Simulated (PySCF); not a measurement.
Isomers of C7H4Br2O, one conformer each; single-point electronic energies without zero-point terms and without any empirical dispersion term.

Level: PBE0/pcSseg-1 in PySCF, non-relativistic, each on one gas-phase PBE0-D3(BJ)/def2-SVP geometry that isn't relaxed in the solvent. The solvent is an IEF-PCM continuum (cavity from Bondi-type radii × 1.2). The model holds no explicit solvent molecules, cavitation or dispersion. Spin–orbit coupling is left out although an atom past zinc is present.

```csv
isomer,"relative energy, gas (kcal/mol)",dipole (D)
`Brc1cccc(c1)C(Br)=O`,0.0,3.41
`BrC(c1ccccc1Br)=O`,5.6,4.39
```

Task: How do the relative energies look in cyclohexane (ε = 2.017)?

Result: 
```json
{"isomer": "`Brc1cccc(c1)C(Br)=O`", "relative energy, solvent (kcal/mol)": "0.0", "E(solvent) − E(gas) (kcal/mol)": "-1.8", "dipole in solvent (D)": "3.83"}
{"isomer": "`BrC(c1ccccc1Br)=O`", "relative energy, solvent (kcal/mol)": "5.4", "E(solvent) − E(gas) (kcal/mol)": "-2.0", "dipole in solvent (D)": "5.01"}
```

The order is unchanged. Conformers: `[O:1]=[C:2]([Br:3])[c:4]1[cH:5][cH:6][cH:7][c:8]([Br:9])[cH:10]1` with O1–C2–C4–C5 -179°; `[O:1]=[C:2]([Br:3])[c:4]1[cH:5][cH:6][cH:7][cH:8][c:9]1[Br:10]` with O1–C2–C4–C5 -178°. `BrC(c1ccccc1Br)=O` gains most from the continuum, and it has the largest gas-phase dipole. The gains span 0.2 kcal/mol, the gas-phase energies 5.6 kcal/mol.

Run times: 4 timed runs behind this (PBE0/pcSseg-1 NMR shielding; inputs of 14 atoms) took 46 to 64 s of wall time each, on one thread of AMD EPYC 7R43 or Arm Neoverse V1. The hosts were shared with other jobs, which can slow a run.
